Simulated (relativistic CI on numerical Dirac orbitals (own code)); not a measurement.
**Rn II: what numerical and physical settings do to a radial Dirac CI calculation**

Reference input:

```
atom Rn  Z=86  charge=1  electrons=85
nucleus A=222  rms_radius_fm=5.6915
hamiltonian dirac-coulomb  breit=on  qed=on  c_scale=1
orbitals kli  potential=per-configuration
slater_scale 1
correlation none
mixing on
grid step=0.0125 r_max=129.7
scf mixing=0.4 start=green max_iterations=150 tolerance=2e-08 node_fill=0.05
configurations
  [Xe] 4f14 5d10 6s2 6p5
end
```

Computed lowest total energy -23551.69763 Ha, first excitation 32263.1 cm⁻¹, 12 SCF steps. Runs with settings changed; * marks those that are bad on purpose:

```tsv
Changed	Outcome	Lowest level	ΔE (Ha)	First excitation (cm⁻¹)	SCF steps	Message
nuclear radius 6.2607 fm, grid step 0.03, start potential previous	converged	6p⁵ ²P°3/2	1.44	32259.8	12	
SCF tolerance 1e-06	converged	6p⁵ ²P°3/2	-2.97e-09	32263.1	11	
Breit term off	converged	6p⁵ ²P°3/2	-29.4	32727.2	12	
node fill of the KLI weights 0.2	converged	6p⁵ ²P°3/2	-0.00586	33024.7	12	
SCF mixing 1.3 *	converged	6p⁵ ²P°3/2	2.88e-09	32263.1	13	
charge 3 *	refused				0	configuration [Xe] 4f14 5d10 6s2 6p5 has 85 electrons, the ion has 83
```

With so few configurations and no correlation, terms lie too far apart (by 10 to 50 % near neutrality), their order can be wrong, and levels of other configurations are missing.
